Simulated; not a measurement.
Species: the einsteinium ion Es9+. Configuration: [Rn] 5f4. Method: non-relativistic Kohn-Sham, PBE, spin-polarised, spherical densities, point nucleus; open shells are filled with parallel spins first (spin-orbit coupling, left out, can overturn this in heavy ions); relativity is left out, which matters for an element this heavy; computed with a radial shooting solver on a logarithmic mesh with Libxc functionals.

X-ray form factor f0, the Fourier transform of the density (f0(0) = 90):

sin(theta)/lambda (1/angstrom),f0 (electrons)
0.05,89.362
0.1,87.525
0.15,84.692
0.2,81.155
0.25,77.226
0.3,73.184
0.4,65.528
0.5,58.968
0.6,53.461
0.8,44.590
1,37.778
1.25,31.411
1.5,26.389
2,18.752

Timing: the calculation behind this needed 0.32 s on one thread (processor not recorded).
